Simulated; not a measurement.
## Molecular dynamics of ClH3Sn

Input file:

```yaml
crystal:
  periodic: [false, false, false]
  atoms:
    - { symbol: Sn, position_ang: [0.244474, 0.0, -0.438826] }
    - { symbol: Cl, position_ang: [1.314504, 0.0, 2.010868] }
    - { symbol: H, position_ang: [1.842605, 0.0, 0.393295] }
    - { symbol: H, position_ang: [-0.804491, 1.364221, -0.348468] }
    - { symbol: H, position_ang: [-0.804491, -1.364221, -0.348468] }
basis:
  gaussian: { orbitals: def2-SVP }
hamiltonian:
  xc: cam_b3lyp
  dispersion: d4
md:
  timestep: 0.5
  n_steps: 200
  ensemble: nve
  temperature: 300.0
  initial_velocities: maxwell_boltzmann
  seed: 2589
```

Run as:

```bash
$ dft run input.yaml --threads 1 --pin off --max-ram 2048MiB --backend cpu --events-out ev --progress --plain --runs-dir out
```

It starts at the highest image of a converged band, a first-order saddle point between two minima.

Output, in part (step lines, the closing report, with atoms numbered from 0):

```
md step     0: t =     0.00 fs  T =   300.0 K  F+E_penalty+E_count = -18397.09815723 eV  E_kin = 0.116334 eV  conserved = -18396.98182323 eV  (25 SCF iters)
md step     1: t =     0.50 fs  T =   296.4 K  F+E_penalty+E_count = -18397.09676617 eV  E_kin = 0.114955 eV  conserved = -18396.98181067 eV  (27 SCF iters)
md step     2: t =     1.00 fs  T =   286.1 K  F+E_penalty+E_count = -18397.09272949 eV  E_kin = 0.110952 eV  conserved = -18396.98177738 eV  (27 SCF iters)
md step     3: t =     1.50 fs  T =   270.4 K  F+E_penalty+E_count = -18397.08656688 eV  E_kin = 0.104839 eV  conserved = -18396.98172768 eV  (27 SCF iters)
md step     4: t =     2.00 fs  T =   251.2 K  F+E_penalty+E_count = -18397.07906136 eV  E_kin = 0.097394 eV  conserved = -18396.98166724 eV  (31 SCF iters)
md step     5: t =     2.50 fs  T =   231.0 K  F+E_penalty+E_count = -18397.07116309 eV  E_kin = 0.089559 eV  conserved = -18396.98160407 eV  (32 SCF iters)
md step     6: t =     3.00 fs  T =   212.3 K  F+E_penalty+E_count = -18397.06386528 eV  E_kin = 0.082319 eV  conserved = -18396.98154648 eV  (32 SCF iters)
md step     7: t =     3.50 fs  T =   197.5 K  F+E_penalty+E_count = -18397.05807331 eV  E_kin = 0.076571 eV  conserved = -18396.98150216 eV  (26 SCF iters)
[... lines left out ...]
Total energy: -18397.70429977 eV, -676.1031626045 hartree
Atom 0 at     0.140990    -0.000678    -0.667308 Å, force    -0.061785    -0.960812     0.236884 eV/Å
Atom 1 at     1.647995    -0.025302     2.705103 Å, force    -0.002365     0.088086    -0.220730 eV/Å
Atom 2 at     2.606971     0.782387     2.393202 Å, force    -0.096144    -0.084470     0.023076 eV/Å
Atom 3 at    -0.780207     1.375990    -0.169834 Å, force    -0.346119     0.403804     0.202558 eV/Å
Atom 4 at    -1.134421    -1.188687    -0.034512 Å, force     0.506412     0.553392    -0.241788 eV/Å
Dipole moment:     0.397594     0.213958     0.027963 e Å
```

The steps, from the saved trajectory:

| time (fs) | T (K) | potential energy less start (eV) | conserved less start (meV/atom) |
| --- | --- | --- | --- |
| 0.0 | 300 | 0.000 | 0.00 |
| 3.0 | 212 | 0.034 | 0.06 |
| 6.0 | 216 | 0.033 | 0.05 |
| 9.0 | 332 | -0.012 | 0.03 |
| 12.0 | 461 | -0.062 | 0.05 |
| 15.0 | 621 | -0.125 | -0.06 |
| 18.0 | 955 | -0.254 | -0.05 |
| 21.0 | 1155 | -0.332 | -0.06 |
| 24.0 | 1187 | -0.343 | 0.11 |
| 27.0 | 1748 | -0.563 | -0.27 |
| 30.0 | 1745 | -0.561 | -0.09 |
| 33.0 | 1574 | -0.494 | 0.03 |
| 36.0 | 1656 | -0.526 | 0.02 |
| 39.0 | 1909 | -0.625 | -0.22 |
| 42.0 | 1772 | -0.572 | -0.18 |
| 45.0 | 1498 | -0.464 | 0.07 |
| 48.0 | 1533 | -0.478 | -0.07 |
| 51.0 | 1246 | -0.367 | 0.05 |
| 54.0 | 1322 | -0.398 | -0.30 |
| 57.0 | 1000 | -0.271 | 0.12 |
| 60.0 | 1180 | -0.342 | -0.15 |
| 63.0 | 949 | -0.250 | 0.25 |
| 66.0 | 1399 | -0.428 | -0.33 |
| 69.0 | 1051 | -0.290 | 0.17 |
| 72.0 | 1463 | -0.452 | -0.26 |
| 75.0 | 1339 | -0.402 | 0.24 |
| 78.0 | 1658 | -0.528 | -0.20 |
| 81.0 | 1394 | -0.423 | 0.16 |
| 84.0 | 1884 | -0.616 | -0.34 |
| 87.0 | 1719 | -0.550 | 0.04 |
| 90.0 | 1701 | -0.543 | -0.03 |
| 93.0 | 1635 | -0.517 | 0.07 |
| 96.0 | 1874 | -0.612 | -0.23 |
| 99.0 | 1778 | -0.574 | -0.17 |

The run went to its last step. The conserved energy stayed within 0.36 meV per atom of its start (net change -0.3 meV per atom), so the integration is sound. The kinetic energy rose, since the run started high on the potential surface and went downhill. It ends in pieces (ClH + H2Sn), so much of that is their flight and rotation, not heat. A run of 0.1 ps of so small a system gives no equilibrium averages. The orbitals stay closed-shell, which can raise the energy where a bond breaks towards radicals; this wasn't checked here.

Between its relaxed ends the band would form Cl2–H3 and break Sn1–H3. These pairs go: Cl2–H3 1.70 → 1.29 Å, Sn1–H3 1.80 → 4.01 Å. In the last frame they stand as after the step (other bonds may differ from the relaxed reactants and products). Also parted: Sn1–Cl2 2.67 → 3.69 Å. It ends as ClH + H2Sn. Pairs count as bonded within 1.25 times the sum of covalent radii (0.12 Å more for H–H).

Last frame:

```xyz
5
Properties=species:S:1:pos:R:3
Sn 0.141 -0.001 -0.667
Cl 1.648 -0.025 2.705
H 2.607 0.782 2.393
H -0.780 1.376 -0.170
H -1.134 -1.189 -0.035
```

Run time: 6.3 min on 1 thread of Arm Neoverse V2, with other jobs on the host, peak memory 0.12 GiB.
